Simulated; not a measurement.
Values are calculated unless marked as measured or tabulated.
Fl, configuration [Rn] 5f14 6d9 7s2 7p2 6f1 (a chosen configuration; the ground configuration is not known). Level of theory: scalar-relativistic Kohn-Sham, LDA (Slater exchange, Perdew-Wang correlation), spin-polarised, spherical densities, point nucleus; open shells are filled with parallel spins first (spin-orbit coupling, left out, can overturn this in heavy ions) (a radial shooting solver on a logarithmic mesh with Libxc functionals).

Local quantities along the radius. ELF = 1/(1 + alpha^2) is the electron localisation function; alpha = (tau - tau_W)/tau_unif compares the Pauli kinetic energy density with that of the uniform gas (summed over spins); r v_xc is r times the local exchange-correlation potential of spin up (hartree bohr); -r V(r) is the screened charge that the Kohn-Sham potential of spin up presents (atomic units); s = |grad rho|/(2 (3 pi^2)^(1/3) rho^(4/3)) is the reduced gradient. tau is taken from the large components.

| r (bohr) | ELF | alpha | r v_xc | -r V(r) | s |
|---|---|---|---|---|---|
| 0.0006412 | 1.000 | 0.01125 | -0.1380 | 113.4 | 1.210 |
| 0.0007707 | 1.000 | 0.01316 | -0.1554 | 113.3 | 1.107 |
| 0.0009264 | 1.000 | 0.01556 | -0.1746 | 113.1 | 1.020 |
| 0.001122 | 1.000 | 0.01881 | -0.1967 | 112.9 | 0.9449 |
| 0.001349 | 0.999 | 0.02294 | -0.2198 | 112.7 | 0.8860 |
| 0.001622 | 0.999 | 0.02851 | -0.2446 | 112.4 | 0.8393 |
| 0.001949 | 0.999 | 0.03623 | -0.2711 | 112.1 | 0.8041 |
| 0.002362 | 0.998 | 0.04786 | -0.3001 | 111.7 | 0.7792 |
| 0.002839 | 0.996 | 0.06447 | -0.3286 | 111.3 | 0.7662 |
| 0.003413 | 0.992 | 0.08997 | -0.3572 | 110.8 | 0.7635 |
| 0.004135 | 0.983 | 0.1328 | -0.3861 | 110.2 | 0.7712 |
| 0.004971 | 0.961 | 0.2011 | -0.4120 | 109.4 | 0.7865 |
| 0.005975 | 0.909 | 0.3164 | -0.4351 | 108.6 | 0.8047 |
| 0.007239 | 0.787 | 0.5197 | -0.4562 | 107.6 | 0.8143 |
| 0.008702 | 0.597 | 0.8220 | -0.4749 | 106.5 | 0.7915 |
| 0.01046 | 0.415 | 1.187 | -0.4962 | 105.1 | 0.7081 |
| 0.01257 | 0.332 | 1.417 | -0.5267 | 103.6 | 0.5586 |
| 0.01523 | 0.371 | 1.303 | -0.5757 | 101.8 | 0.3915 |
| 0.01831 | 0.509 | 0.9820 | -0.6400 | 99.82 | 0.2991 |
| 0.02201 | 0.665 | 0.7100 | -0.7140 | 97.55 | 0.2914 |
| 0.02667 | 0.752 | 0.5747 | -0.7875 | 94.85 | 0.3434 |
| 0.03206 | 0.740 | 0.5933 | -0.8411 | 91.94 | 0.4175 |
| 0.03853 | 0.615 | 0.7907 | -0.8725 | 88.68 | 0.4775 |
| 0.04669 | 0.414 | 1.189 | -0.8952 | 84.91 | 0.4502 |
| 0.05612 | 0.351 | 1.361 | -0.9424 | 80.91 | 0.3039 |
| 0.06746 | 0.483 | 1.035 | -1.037 | 76.56 | 0.1955 |
| 0.08109 | 0.655 | 0.7252 | -1.146 | 71.84 | 0.2275 |
| 0.09825 | 0.680 | 0.6855 | -1.218 | 66.60 | 0.3382 |
| 0.1181 | 0.513 | 0.9751 | -1.226 | 61.31 | 0.4149 |
| 0.142 | 0.344 | 1.382 | -1.235 | 55.83 | 0.3165 |
| 0.172 | 0.466 | 1.071 | -1.338 | 49.96 | 0.1651 |
| 0.2068 | 0.668 | 0.7050 | -1.463 | 44.33 | 0.2225 |
| 0.2485 | 0.677 | 0.6906 | -1.491 | 38.85 | 0.3820 |
| 0.3011 | 0.444 | 1.120 | -1.398 | 33.42 | 0.5100 |
| 0.362 | 0.299 | 1.532 | -1.341 | 28.46 | 0.3448 |
| 0.4351 | 0.513 | 0.9745 | -1.428 | 23.77 | 0.1961 |
| 0.523 | 0.648 | 0.7372 | -1.515 | 19.39 | 0.2887 |
| 0.6337 | 0.569 | 0.8697 | -1.498 | 15.32 | 0.4197 |
| 0.7617 | 0.456 | 1.093 | -1.424 | 12.04 | 0.4727 |
| 0.9156 | 0.457 | 1.090 | -1.369 | 9.338 | 0.4585 |
| 1.109 | 0.531 | 0.9390 | -1.333 | 7.074 | 0.4814 |
| 1.333 | 0.544 | 0.9147 | -1.283 | 5.376 | 0.5590 |
| 1.603 | 0.505 | 0.9897 | -1.211 | 4.093 | 0.6609 |
| 1.942 | 0.467 | 1.068 | -1.127 | 3.136 | 0.7905 |
| 2.334 | 0.455 | 1.094 | -1.044 | 2.503 | 0.9542 |
| 2.806 | 0.463 | 1.076 | -0.9519 | 2.064 | 1.178 |
| 3.373 | 0.464 | 1.074 | -0.8421 | 1.742 | 1.521 |
| 4.087 | 0.381 | 1.274 | -0.7032 | 1.469 | 2.172 |
| 4.912 | 0.152 | 2.362 | -0.5528 | 1.230 | 3.335 |
| 5.905 | 0.008 | 11.04 | -0.4110 | 1.012 | 4.798 |
| 7.155 | 0.001 | 39.97 | -0.3410 | 0.8586 | 2.338 |
| 8.6 | 0.002 | 22.24 | -0.3917 | 0.8187 | 0.4204 |
| 10.34 | 0.007 | 12.34 | -0.4939 | 0.8206 | 0.3506 |
| 12.53 | 0.015 | 8.043 | -0.6084 | 0.8268 | 0.1059 |
| 15.06 | 0.025 | 6.270 | -0.6916 | 0.8161 | 0.6259 |
| 18.1 | 0.026 | 6.098 | -0.7089 | 0.7643 | 1.347 |
| 21.75 | 0.016 | 7.953 | -0.6335 | 0.6511 | 2.599 |
| 26.36 | 0.004 | 15.33 | -0.4713 | 0.4748 | 5.385 |
| 31.68 | 0.001 | 42.87 | -0.2934 | 0.2939 | 12.00 |
| 38.08 | 0.000 | 178.6 | -0.1502 | 0.1502 | 30.59 |

On this mesh the ELF has minima near r = 0.013, 0.056, 0.14, 0.36, 0.76 bohr, which separate the shells, and maxima near 0.027 (0.75), 0.098 (0.68), 0.25 (0.68), 0.52 (0.65), 1.3 (0.54), 3.4 (0.46).

Self-consistent cycle (total energy in hartree, residual of the potential): 1: -49413.93686, 2e+01; 2: -49416.31082, 1e+01; 3: -49411.92047, 2e+00; 4: -49410.76330, 2e-01; 5: -49410.73097, 2e-02; 6: -49410.73746, 2e-03; 7: -49410.73781, 2e-04; 8: -49410.73789, 4e-04; 9: -49410.73787, 6e-05; 10: -49410.73787, 2e-05; 11: -49410.73787, 4e-06; 12: -49410.73787, 5e-07; 13: -49410.73787, 2e-07; 14: -49410.73787, 3e-08; 15: -49410.73787, 3e-09.

Cost: the calculation behind this took 0.6 s of wall time on one thread (processor not recorded).
